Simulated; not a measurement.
Computed with an electronic-structure code on PBE0-D4/def2-TZVP structures; ΔE is electronic, products minus reactants. CCSD(T)/CBS is the MP2 limit (def2-TZVPP, def2-QZVPP) plus CCSD(T) − MP2 in def2-TZVPP, frozen cores. DFT in def2-TZVPP. B3LYP here is the variant with VWN-RPA as its local correlation; programs differ in this. For Br outer-core shells are correlated without core-valence functions, which leaves a few kJ/mol of doubt a bond. Scalar relativity is left out up to krypton. One conformer a species, not always the lowest.

Consider the formal exchange of groups at a Zn–O bond: `[ZnH][O][SiH2]Br` + `FCOC(F)F` → `FC(F)[O][ZnH]` + `FCO[SiH2]Br`.

```tsv
level	ΔE (kJ/mol)	difference from CCSD(T)/CBS
PBE-D4	1.0	-7.1
r2SCAN-D4	5.1	-3.0
B3LYP-D4	0.4	-7.7
ωB97M-V	4.0	-4.1
B2PLYP	3.6	-4.5
PBE	1.1	-7.0
r2SCAN	5.2	-2.9
B3LYP	0.4	-7.7
CCSD(T)/def2-TZVPP	7.3	-0.8
MP2/CBS(def2)	8.3	0.2
CCSD(T)/CBS	8.1	0
```

Largest T1 diagnostic among the species: 0.015.

From PBE to PBE0 (25 % exact exchange), in def2-TZVPP and without D4, ΔE moves by +3.1 kJ/mol.

Wall-clock times of runs on species here (7 to 9 atoms): PBE-D4/def2-TZVPP single point (4 runs), 1.3 to 3.4 s each; PBE0-D4/def2-TZVP vibrational analysis (3 runs), 84 s to 2.5 min each. They ran on 4 threads of various Arm Neoverse and Intel Xeon processors. The hosts were shared with other jobs. The program was a development build.
